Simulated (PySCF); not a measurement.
Species: C7H9N.
Bonds: C1–C2 (double), C2–C3, C3–C4, C4–C5 (double), C3–C6 (double), C6–N7, N7–C8 (double). Hydrogens: H9, H10 on C1; H11 on C2; H12 on C4; H13, H14 on C5; H15 on C6; H16, H17 on C8.

Closed-shell single points with PySCF (density fitting; grid level 2 and gas phase unless stated) on one GFN2-xTB geometry.

**Question.** Rank these settings by the dipole moment, lowest first.
A. HSE06/6-31G-J
B. CAM-B3LYP/6-31G*, IEF-PCM chloroform
C. PBE0/pcSseg-1

**Answer.** C (1.25 D), A (1.31 D), B (1.57 D).

**Question.** Rank these settings by the LUMO energy, lowest first.
A. X3LYP/6-31G-J, energy threshold 1e-08 Eh
B. CAM-B3LYP/6-31G*, IEF-PCM chloroform
C. PBE0/pcSseg-1
D. HSE06/6-31G-J

**Answer.** D (-1.87 eV), C (-1.74 eV), A (-1.52 eV), B (-0.26 eV).

All figures of these runs:

```tsv
settings	basis functions	SCF cycles	E (Eh)	HOMO (eV)	LUMO (eV)	dipole (D)
PBE0/pcSseg-1	181	14	-326.3860	-6.23	-1.74	1.25
CAM-B3LYP/6-31G*, IEF-PCM chloroform	130	13	-326.6253	-7.03	-0.26	1.57
HSE06/6-31G-J	132	15	-326.4233	-5.68	-1.87	1.31
X3LYP/6-31G-J, energy threshold 1e-08 Eh	132	10	-326.6396	-5.84	-1.52	1.27
```

Cycle counts include a coarse-grid stage where the run had one. All basis functions are spherical, in the Pople sets too. At CAM-B3LYP/6-31G* the closed-shell solution lies near or past a triplet instability. The structure is a single GFN2-xTB conformer; no vibrational corrections.

The values belong to the conformer `[CH2:1]=[CH:2][C:3]([CH:4]=[CH2:5])=[CH:6][N:7]=[CH2:8]`: C1–C2–C3–C4 -28°, C2–C3–C4–C5 -28°, C3–C6–N7–C8 -176°.

Wall-clock times with 17 atoms in the input: X3LYP/6-31G-J NMR shielding, 8.8 s; PBE0/pcSseg-1 NMR shielding, 14 s; CAM-B3LYP/6-31G* indirect spin-spin coupling, 16 s; HSE06/6-31G-J NMR shielding, 24 s. They ran on one thread of AMD EPYC 9R45. Each time covers all that its run computed. The hosts were shared, so the times are rough.
